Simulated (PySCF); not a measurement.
Species: sulfolane, C₄H₈O₂S.
SMILES: `O=S1(=O)CCCC1`

The closed-shell ground state was solved at several levels (PySCF, density fitting, gas phase, non-relativistic). One conformer (not necessarily the lowest) at the PBE0-D3(BJ)/def2-SVP geometry, without solvent, vibrations or thermal averaging.

```tsv
level	basis functions	total energy (Eh)	HOMO (eV)	LUMO (eV)	gap (eV)	dipole (D)
PBE0/def2-SVPD	217	-705.0211	-8.13	0.25	8.38	5.38
mPW1PW91/pcSseg-1	166	-705.7167	-8.06	0.80	8.86	5.23
```

What might PBE0/pcSseg-1 (166 basis functions) give for the same quantities?

Total energy -705.2872 Eh, HOMO -8.02 eV, LUMO 0.79 eV, gap 8.81 eV, dipole 5.20 D.

Over all these levels, which gives the widest orbital gap and which the narrowest?

mPW1PW91/pcSseg-1 (global hybrid, 25 % exact exchange) has the widest, 8.86 eV, and PBE0/def2-SVPD (global hybrid, 25 % exact exchange) the narrowest, 8.38 eV. Functional and basis both differ between the two, so the spread mixes both effects.

How far do the dipole and the HOMO energy spread over the levels?

The dipole runs from 5.20 to 5.38 D (mean 5.27 D) and the HOMO from -8.13 to -8.02 eV.

Wall-clock times with 15 atoms in the input: mPW1PW91/pcSseg-1 NMR shielding, 31 s; PBE0/pcSseg-1 NMR shielding, 33 s; TDDFT PBE0/def2-SVPD, 5.6 min. They ran on one thread (processor not recorded). This isn't a like-for-like benchmark.
